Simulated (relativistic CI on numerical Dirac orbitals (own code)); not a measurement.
# Md LXXIII: computed level list

Computed by Dirac-Coulomb-Breit CI, separate exchange-only KLI orbitals for each configuration, model QED (radiative potential, 1s self-energy scaled to tabulated hydrogen-like ionisation energies), unscaled Slater integrals (own radial code, finite nucleus).

Configurations in the expansion (outside the closed core [Ar]): 3d¹⁰4s, 3d¹⁰4p, 3d¹⁰4d, 3d¹⁰4f, 3d¹⁰5s, 3d¹⁰5p, 3d¹⁰5d, 3d¹⁰5f, 3d¹⁰5g, 3d⁹4p², 3d⁹4s², 3d⁸4s4p², 3d¹⁰6s, 3d⁹4p4d, 3d¹⁰6p, 3d⁹4s4p, 3d¹⁰6d, 3d⁹4p4f, 3d⁸4s4d², 3d¹⁰6f, 3d⁹4d², 3d⁸4s4f², 3d⁹4d4f, 3d¹⁰7s, 3d⁹4s4d, 3d⁹4f², 3d⁹4s4f, 3d¹⁰8s, 3d⁸4s²4p, 3d⁹4s5s, 3d⁸4s²4d, 3d⁹4s5p, 3d⁸4s²4f, 3d⁸4s4p4d, 3d⁹4s5d, 3d⁹4s5f. Levels of other configurations are missing.

The lowest level is 3d¹⁰4s ²S1/2, with 100 % of that term; Hund's rules for 3d¹⁰4s give ²S with J = 1/2, in agreement.

```csv
No.,Configuration,Term,J,E (eV),%,Landé g,Lifetime (s),jj configuration (%)
1,3d¹⁰4s,²S,1/2,0.00,100,1.985,,4s (100)
2,3d¹⁰4p,²P°,1/2,176.51,100,0.649,9.00e-12,4p1/2 (100)
3,3d¹⁰4p,²P°,3/2,716.35,100,1.322,1.25e-13,4p3/2 (100)
4,3d¹⁰4d,²D,3/2,960.87,100,0.788,1.01e-13,4d3/2 (100)
5,3d¹⁰4d,²D,5/2,1066.64,100,1.189,8.40e-13,4d5/2 (100)
6,3d¹⁰4f,²F°,5/2,1319.12,100,0.846,1.12e-12,4f5/2 (100)
7,3d¹⁰4f,²F°,7/2,1352.08,100,1.133,2.10e-12,4f7/2 (100)
8,3d¹⁰5s,²S,1/2,2401.84,100,1.992,1.55e-14,5s (100)
9,3d¹⁰5p,²P°,1/2,2487.40,100,0.656,1.68e-14,5p1/2 (100)
10,3d¹⁰5p,²P°,3/2,2745.04,100,1.327,4.23e-14,5p3/2 (100)
11,3d¹⁰5d,²D,3/2,2863.52,100,0.792,3.27e-14,5d3/2 (100)
12,3d¹⁰5d,²D,5/2,2915.71,100,1.194,2.38e-14,5d5/2 (100)
13,3d¹⁰5f,²F°,5/2,3029.19,100,0.850,1.33e-14,5f5/2 (100)
14,3d¹⁰5f,²F°,7/2,3047.42,100,1.137,1.32e-14,5f7/2 (100)
15,3d¹⁰5g,²G,7/2,3110.07,100,0.883,7.55e-15,5g7/2 (100)
16,3d¹⁰5g,²G,9/2,3118.39,100,1.105,7.67e-15,5g9/2 (100)
17,3d⁹4s²,²D,5/2,3262.54,100,1.178,1.92e-11,3d5/2^5 (100)
18,3d⁹4s4p,⁴D°,5/2,3415.09,29,1.251,6.01e-11,3d5/2^5 4s 4p1/2 (100)
19,3d⁹4s4p,²F°,7/2,3427.58,42,1.221,2.03e-11,3d5/2^5 4s 4p1/2 (100)
20,3d⁹4s4p,²F°,5/2,3428.74,38,1.125,1.10e-11,3d5/2^5 4s 4p1/2 (100)
21,3d⁹4s4p,²P°,3/2,3430.20,38,1.123,8.22e-12,3d5/2^5 4s 4p1/2 (100)
22,3d⁹4s²,²D,3/2,3554.75,100,0.775,6.15e-12,3d3/2^3 3d5/2^6 (100)
23,3d¹⁰6s,²S,1/2,3608.19,100,1.996,1.76e-14,6s (100)
24,3d⁹4p²,²D,5/2,3611.11,37,1.178,3.74e-12,3d5/2^5 4p1/2^2 (100)
25,3d¹⁰6p,²P°,1/2,3655.95,100,0.659,1.86e-14,6p1/2 (100)
26,3d⁹4s4p,⁴F°,3/2,3707.67,64,0.613,1.39e-13,3d3/2^3 3d5/2^6 4s 4p1/2 (100)
27,3d⁹4s4p,²F°,5/2,3720.05,40,0.995,9.59e-12,3d3/2^3 3d5/2^6 4s 4p1/2 (100)
28,3d⁹4s4p,²P°,3/2,3723.42,29,1.086,2.53e-14,3d3/2^3 3d5/2^6 4s 4p1/2 (100)
29,3d⁹4s4p,⁴D°,1/2,3724.87,52,0.411,2.16e-14,3d3/2^3 3d5/2^6 4s 4p1/2 (100)
30,3d¹⁰6p,²P°,3/2,3798.87,100,1.329,4.25e-14,6p3/2 (100)
31,3d¹⁰6d,²D,3/2,3865.05,100,0.795,3.24e-14,6d3/2 (100)
32,3d¹⁰6d,²D,5/2,3894.66,100,1.196,2.44e-14,6d5/2 (100)
33,3d⁹4p²,²D,3/2,3905.23,43,0.774,2.80e-14,3d3/2^3 3d5/2^6 4p1/2^2 (100)
34,3d⁹4s4p,⁴F°,9/2,3955.94,100,1.315,1.18e-09,3d5/2^5 4s 4p3/2 (100)
35,3d¹⁰6f,²F°,5/2,3956.54,100,0.852,1.56e-14,6f5/2 (100)
36,3d⁹4s4p,²D°,5/2,3962.59,42,1.309,4.36e-12,3d5/2^5 4s 4p3/2 (100)
37,3d⁹4s4p,²D°,3/2,3963.09,35,1.222,4.36e-14,3d5/2^5 4s 4p3/2 (100)
38,3d⁹4s4p,⁴D°,7/2,3963.89,57,1.299,8.59e-12,3d5/2^5 4s 4p3/2 (100)
39,3d⁹4s4p,²P°,1/2,3964.74,80,0.782,1.88e-14,3d5/2^5 4s 4p3/2 (100)
40,3d¹⁰6f,²F°,7/2,3967.34,100,1.139,1.58e-14,6f7/2 (100)
41,3d⁹4s4p,²F°,7/2,3985.54,73,1.174,8.91e-14,3d5/2^5 4s 4p3/2 (100)
42,3d⁹4s4p,²P°,3/2,3987.19,67,1.194,2.39e-14,3d5/2^5 4s 4p3/2 (100)
43,3d⁹4s4p,²D°,5/2,3990.23,65,1.148,8.88e-14,3d5/2^5 4s 4p3/2 (100)
44,3d⁹4p²,⁴D,7/2,4141.26,49,1.297,1.23e-13,3d5/2^5 4p1/2 4p3/2 (99)
45,3d⁹4p²,²G,9/2,4143.43,63,1.164,2.13e-13,3d5/2^5 4p1/2 4p3/2 (95)
46,3d⁹4p²,²P,3/2,4145.22,45,1.273,1.18e-13,3d5/2^5 4p1/2 4p3/2 (98)
47,3d⁹4p²,²F,5/2,4146.21,40,1.081,1.49e-13,3d5/2^5 4p1/2 4p3/2 (98)
48,3d⁹4p²,²P,1/2,4147.62,48,1.243,1.90e-14,3d5/2^5 4p1/2 4p3/2 (94)
49,3d⁹4p²,²D,3/2,4147.98,55,0.961,1.74e-14,3d5/2^5 4p1/2 4p3/2 (97)
50,3d⁹4p²,⁴P,5/2,4149.59,46,1.301,1.48e-13,3d5/2^5 4p1/2 4p3/2 (97)
51,3d⁹4p²,²F,7/2,4151.07,68,1.138,1.89e-13,3d5/2^5 4p1/2 4p3/2 (95)
52,3d⁹4s4d,⁴P,3/2,4204.64,45,1.659,9.18e-14,3d5/2^5 4s 4d3/2 (99)
53,3d⁹4s4d,²G,7/2,4210.15,49,0.964,9.57e-14,3d5/2^5 4s 4d3/2 (100)
54,3d⁹4s4d,⁴D,5/2,4212.70,40,1.229,9.21e-14,3d5/2^5 4s 4d3/2 (99)
55,3d⁹4s4d,²G,9/2,4216.18,44,1.145,7.26e-14,3d5/2^5 4s 4d3/2 (95)
56,3d⁹4s4d,²P,1/2,4216.33,33,1.309,5.97e-14,3d5/2^5 4s 4d3/2 (94)
57,3d⁹4s4d,²D,3/2,4220.98,39,1.007,6.80e-14,3d5/2^5 4s 4d3/2 (95)
58,3d⁹4s4d,⁴F,7/2,4222.34,31,1.167,7.23e-14,3d5/2^5 4s 4d3/2 (95)
59,3d⁹4s4d,²F,5/2,4223.36,44,1.037,7.39e-14,3d5/2^5 4s 4d3/2 (95)
60,3d⁹4s4p,⁴P°,1/2,4246.96,82,2.233,5.21e-13,3d3/2^3 3d5/2^6 4s 4p3/2 (100)
61,3d⁹4s4p,⁴D°,3/2,4252.37,41,1.345,2.03e-13,3d3/2^3 3d5/2^6 4s 4p3/2 (100)
62,3d⁹4s4p,²F°,7/2,4252.53,54,1.182,1.69e-11,3d3/2^3 3d5/2^6 4s 4p3/2 (100)
63,3d⁹4s4p,⁴D°,5/2,4255.46,40,1.205,7.85e-12,3d3/2^3 3d5/2^6 4s 4p3/2 (100)
64,3d⁹4s4p,²P°,1/2,4276.65,73,0.472,6.03e-14,3d3/2^3 3d5/2^6 4s 4p3/2 (100)
65,3d⁹4s4p,²F°,5/2,4278.57,68,0.939,8.94e-14,3d3/2^3 3d5/2^6 4s 4p3/2 (100)
66,3d⁹4s4p,²D°,3/2,4281.66,63,0.860,8.09e-14,3d3/2^3 3d5/2^6 4s 4p3/2 (100)
67,3d¹⁰7s,²S,1/2,4299.79,99,1.997,2.54e-14,7s (99)
68,3d⁹4s4d,⁴G,11/2,4311.09,100,1.256,8.24e-13,3d5/2^5 4s 4d5/2 (100)
69,3d⁹4s4d,²P,3/2,4314.00,54,1.387,6.28e-13,3d5/2^5 4s 4d5/2 (99)
70,3d⁹4s4d,²P,1/2,4318.25,54,0.962,4.22e-13,3d5/2^5 4s 4d5/2 (99)
```

Energies count from the lowest computed level; ° marks odd parity; lifetimes are radiative, by E1, M1, E2, M2 decay to levels of this space only. Filled j subshells are mostly left out of the jj labels.

The mean weight of the leading LS term, summed over parents, in these 70 levels is 70 %, and that of the leading jj configuration (from the same eigenvectors) 99 %, so jj coupling describes them better and the LS labels are nominal.

At this charge energies of transitions that change n are usually good to better than 1 %, and those within a shell (Δn = 0) to a few per cent.

LS names give the leading component of a level, which can be under half, so a name can repeat, a term be missing and a line seem to break the LS rules.

The run behind this took 4.1 s of wall time on one thread (processor not recorded).
